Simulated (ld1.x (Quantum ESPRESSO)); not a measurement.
## Transferability test, TM potential for Es

| Quantity | Value |
| --- | --- |
| Element | Es (Z = 99) |
| Generator | ld1.x (Quantum ESPRESSO) 7.5 |
| Type | norm-conserving Troullier–Martins (Kleinman–Bylander form) |
| Functional | PBE |
| Relativity | scalar-relativistic |
| Frozen core | [Xe] 4f14 5d10 |
| Valence charge | 21 |
| Reference configuration | 5f11 6s2 6p6 6d0 7s2 7p0 |
| Partial waves | 6s (bound): rc 1.40 bohr; 6d (bound, empty): rc 3.85 bohr; 5f (bound): rc 0.80 bohr; 6p (bound): rc 2.00 bohr |
| Local potential | the p channel |
| Core correction | a·sin(br)/r model core inside 0.60 bohr |

Occupied shells without a wave of their own: 7s. They enter only through the test configuration that unscreens the potential, and ld1.x also counts them in the model core charge.

Energies are relative to the spin-unpolarised reference configuration 5f11 6s2 6p6 6d0 7s2 7p0; without spin polarisation the order of configurations can differ from experiment. Not all tests gave a result: 1 of 7 tests not solved or not reliable. Left out of the table: 5f11 6s2 6p6 6d0 7s1 7p1 (solver errors, printed error -2.3 eV).

ld1.x takes every shell without a wave as core, so the model core holds the 7s electrons as well and exchange and correlation see them twice. This cancels in the reference configuration, but the file is broken for other ones, and its errors say nothing about a proper core correction.

| valence configuration | charge | ΔE all-electron (eV) | error AE − PS (meV) |
| --- | --- | --- | --- |
| 5f11 6s2 6p6 6d0 7s1 7p0 | +1 | 6.663 | -634 |
| 5f11 6s2 6p6 6d0 7s0 7p0 | +2 | 19.143 | -1804 |
| 5f10 6s2 6p6 6d0 7s0 7p0 | +3 | 45.491 | -2682 |
| 5f9 6s2 6p6 6d0 7s0 7p0 | +4 | 87.487 | -3676 |
| 5f11 6s1 6p6 6d0 7s2 7p0 | +1 | 63.857 | -71 |
| 5f11 6s2 6p6 6d0 7s1.5 7p0 | +0.5 | 2.650 | -251 |

Levels in the configuration 5f11 6s1 6p6 6d0 7s2 7p0:

```json
{"level": "5f", "all-electron (eV)": "-16.485", "pseudo (eV)": "-16.293"}
{"level": "6s", "all-electron (eV)": "-70.039", "pseudo (eV)": "-69.973"}
{"level": "6p", "all-electron (eV)": "-35.549", "pseudo (eV)": "-35.537"}
{"level": "7s", "all-electron (eV)": "-10.950", "pseudo (eV)": "-11.721"}
```

These tests converged, but a pseudo level misses the all-electron one widely, so the file describes the atom poorly there or has found another state: 5f10 6s2 6p6 6d0 7s0 7p0: empty 7p by 11.9 eV; 5f9 6s2 6p6 6d0 7s0 7p0: empty 7p by 15.7 eV (a node warning on the way).

The potential misses its own reference levels by up to 0.4 eV.

The run behind this took 3.4 s of wall time on one thread (processor not recorded).
